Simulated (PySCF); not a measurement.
# [Yb(ox)]+ at several levels of theory

Computed with PySCF 2.14.0 (density fitting, no spin-orbit coupling) at the geometry relaxed with TPSS:

```xyz
7
[Yb(ox)]+ (singlet in the valence; each metal's 4f electrons, 13 of them, lie in its core potential, out of spins and levels)
Yb    0.0000    0.0000   -0.6964
O     1.2606    0.0000    0.8156
O    -1.2606    0.0000    0.8156
C     0.7896    0.0000    2.1356
C    -0.7896    0.0000    2.1356
O     1.4723    0.0000    3.1056
O    -1.4723    0.0000    3.1056
```

```json
{"level": "TPSS", "basis": "Yb lcecp-1-SVP with ECP59, O def2-SVP, C def2-SVP", "state": "singlet", "HOMO (eV)": "-10.91", "gap (eV)": "2.07", "charge on Yb1 (e)": "1.43", "population of f-type functions on Yb1 (polarisation alone where 4f lies in the core)": "0.05", "dipole about the centre of mass (D)": "9.85", "largest force component (eV/Å)": "0.01"}
{"level": "TPSSh", "basis": "the same", "state": "singlet", "HOMO (eV)": "-11.46", "gap (eV)": "2.86", "charge on Yb1 (e)": "1.49", "population of f-type functions on Yb1 (polarisation alone where 4f lies in the core)": "0.05", "dipole about the centre of mass (D)": "10.35", "largest force component (eV/Å)": "0.46"}
{"level": "TPSS", "basis": "Yb lcecp-1-TZVP with ECP59, O def2-TZVP, C def2-TZVP", "state": "singlet", "HOMO (eV)": "-10.91", "gap (eV)": "2.09", "charge on Yb1 (e)": "1.67", "population of f-type functions on Yb1 (polarisation alone where 4f lies in the core)": "0.05", "dipole about the centre of mass (D)": "10.31", "largest force component (eV/Å)": "0.37"}
```

In the lcecp rows the 4f levels are missing from HOMO and gap, and the state counts the valence alone.

Charges are Mulliken's, which hang on the basis. The relaxation used the grid (50, 194), these runs (75, 302) or, all-electron (x2c bases, spin-free X2C Hamiltonian), (99, 590).

**Question.** A further run in the first row's basis gives HOMO (eV) -11.01, gap (eV) 2.07, charge on Yb1 (e) 1.37, population of f-type functions on Yb1 (polarisation alone where 4f lies in the core) 0.05, dipole about the centre of mass (D) 9.51, largest force component (eV/Å) 0.20. Which level was it?
A. revPBE
B. BP86
C. wB97X

**Answer.** B. The others give HOMO -14.54 eV (wB97X); -10.81 eV (revPBE).

In the first row's basis the gap widens with exact exchange: 1.8 to 2.1 eV for revPBE, BP86, TPSS (none); 2.9 eV for TPSSh (a fixed share); 8.2 eV for wB97X (rising or full at long range).

No frequency check is given that shows the relaxed geometry to be a minimum. An lcecp potential fixes the number of 4f electrons, so in runs with it no electron can move into or out of that shell.

Cost: 6 timed runs behind this (inputs of 7 atoms) needed 6.2 to 40 s of wall time each (median 7.5 s), on 2 threads of Intel Xeon 6975P-C (Granite Rapids). The hosts were shared, so the times are rough.
